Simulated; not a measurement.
All-electron atom: the mercury ion Hg3+ in [Xe] 4f14 5d9 (the NIST ground configuration).

Method: Dirac Kohn-Sham, LDA (Slater exchange, Perdew-Wang correlation), spin-unpolarised, spherical densities, finite nucleus; open shells fill j = l - 1/2 first; Fermi nuclear charge, rms radius 5.4648 fm; computed with a radial shooting solver on a logarithmic mesh with Libxc functionals.

Energy parts (eV):
total: -534545.41
kinetic: 616056.70
electron-nucleus: -1345800.39
Hartree: 205040.40
exchange-correlation: -9842.12

Orbitals (lengths in bohr, moments of r in powers of bohr):
orbital  occ.  eigenvalue (eV)      <r>
1s1/2       2        -82964.76  0.01660
2s1/2       2        -14723.07  0.06930
2p1/2       2        -14136.77  0.05694
2p3/2       4        -12191.27  0.06561
3s1/2       2        -3519.430   0.1803
3p1/2       2        -3253.521   0.1705
3p3/2       4        -2822.697   0.1864
3d3/2       4        -2378.861   0.1622
3d5/2       6        -2286.460   0.1670
4s1/2       2        -799.8708   0.3994
4p1/2       2        -685.6755   0.4012
4p3/2       4        -581.3878   0.4357
4d3/2       4        -393.8603   0.4427
4d5/2       6        -374.4115   0.4539
5s1/2       2        -152.3305   0.8999
4f5/2       6        -132.7819   0.4791
4f7/2       8        -128.5825   0.4858
5p1/2       2        -114.3481   0.9669
5p3/2       4         -95.7038    1.061
5d3/2       4         -43.9408    1.362
5d5/2       5         -41.8574    1.408
6s1/2       0         -34.5295    2.214
6p1/2       0         -26.0428    2.548
6p3/2       0         -23.6383    2.760

The highest occupied level is 5d5/2 at -41.857 eV. For comparison, the ionisation energy in NIST's Atomic Spectra Database is 48.6 eV (measured). In exact Kohn-Sham theory the highest level is minus the ionisation energy, but local and semilocal functionals leave it too shallow, through self-interaction and a potential that decays too fast; potentials with the right tail come closer. The density falls to 0.001 e/bohr^3 at r = 3.25 bohr.

Beside tabulated values, note that spin-unpolarised runs miss the spin-polarisation part of the exchange energy of open shells.

The run behind this took 0.18 s (wall time) on one thread (processor not recorded).
